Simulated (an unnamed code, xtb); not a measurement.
One start, two levels: Cl2H2OSi2, drawn as Cl[Si]1(Cl)O[SiH2]1.

```xyz
7

Cl     1.4031     1.0348    -2.1194
Cl    -1.9268     1.7309    -0.9071
O      0.4457     0.6839     0.8317
Si     0.0579    -0.9886     0.7266
Si    -0.1533     0.6253    -0.7802
H     -1.1139    -1.2922     1.5615
H      1.2873    -1.7942     0.6870
```
Charge 0, spin multiplicity 1.

With GFN2-xTB (xtb) the first stationary point (minimum) lies 5.34 kcal/mol below the start; the intended bonds are there; point group Cs.

What does PBE0/def2-TZVP, restricted (unnamed code) give from the same start?

The same connectivity: the first stationary point (minimum) lies 7.14 kcal/mol below the start; the intended bonds are there; point group Cs.
Distances (Å): Cl1–Si5 2.032, Cl2–Si5 2.032, O3–Si4 1.711, O3–Si5 1.664, Si4–Si5 2.183, Si4–H6 1.482, Si4–H7 1.482; angles (°): Si4–O3–Si5 80.6, O3–Si4–Si5 48.8, O3–Si4–H6 114.3, O3–Si4–H7 114.3, Si5–Si4–H6 124.4, Si5–Si4–H7 124.4, H6–Si4–H7 110.9, Cl1–Si5–Cl2 107.8, Cl1–Si5–O3 113.9, Cl1–Si5–Si4 126.0, Cl2–Si5–O3 113.9, Cl2–Si5–Si4 126.0, O3–Si5–Si4 50.6. PBE0: Another start of this set ends 1.30 kcal/mol lower at this level (Cl[Si@@H]1O[Si@@H]1Cl; Cs). Bonds are judged by distance (1.2 times the sum of covalent radii, 1.32 for bridging hydrogen, 1.5 where pieces are held stiffly; atoms across a flat four-ring of two O, N, S or halogen bridges, and doubly bridged s-block atoms, are not joined).
